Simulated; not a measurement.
Reactions of BH3OSeSi, SMILES `[SeH][SiH]1BO1`.

Program: an electronic-structure code. Geometries: PBE0-D4/def2-TZVP. ΔE: electronic, gas phase. CCSD(T)/CBS adds triple-zeta CCSD(T) − MP2 to the extrapolated MP2 energy (def2 sets, frozen cores). This one scheme is used for every species, atoms too. Functionals use def2-TZVPP. Open shells (•) are unrestricted, without spin–orbit coupling. Spin–orbit coupling would lower the free atoms: a little for B, O, Si; clearly for Se. Elements past krypton have def2 core potentials. Bonds to Ge, Se, Sn are less sure, by a few kJ/mol each and by 10 to 20 or more in all where they break to atoms, as the def2 sets lack core-valence functions. Scalar relativity is left out up to krypton. One conformer a species, not always the lowest.

| reaction | PBE0-D4 (eV) | CCSD(T)/CBS(def2) (eV) |
| --- | --- | --- |
| `[SeH][SiH]1BO1` + `[CH3][AlH][C](=N)O` → `[CH3][AlH][C](=N)[SeH]` + `O[SiH]1BO1` | -0.07 | -0.23 |
| `[SeH][SiH]1BO1` + `B[CH2][GeH2][F]` → `B[CH2][GeH2][SeH]` + `F[SiH]1BO1` | -0.65 | -0.71 |
| `[SeH][SiH]1BO1` + `C[O][SnH2][SH]` → `C[O][SnH2][SeH]` + `S[SiH]1BO1` | -0.21 | -0.21 |
| `[SeH][SiH]1BO1` + `O=CO` → `B1O[SiH2]1` + `O=C(O)[SeH]` | 0.99 | 1.01 |
| `[SeH][SiH]1BO1` → B• + 3 H• + O• + Se• + Si• | 24.71 | 24.77 |
| `[SeH][SiH]1BO1` + `[SiH3][SnH3]` → `[SiH3][SiH]1BO1` + `[SeH][SnH3]` | 0.17 | 0.17 |
| `[SeH][SiH]1BO1` + `CC[SiH2]N` → `N[SiH]1BO1` + `CC[SiH2][SeH]` | -0.19 | -0.20 |

Largest T1 diagnostic: 0.017, for `B1O[SiH2]1`.

Wall-clock times of runs on species here (5 to 13 atoms): PBE0-D4/def2-TZVPP single point (19 runs), 1.4 to 8 s each; PBE0-D4/def2-TZVP vibrational analysis (14 runs), 34 s to 7.6 min each. They ran on 2 to 4 threads of various AMD EPYC, Arm Neoverse and Intel Xeon processors (where recorded). Some hosts were shared, and the program was a development build.
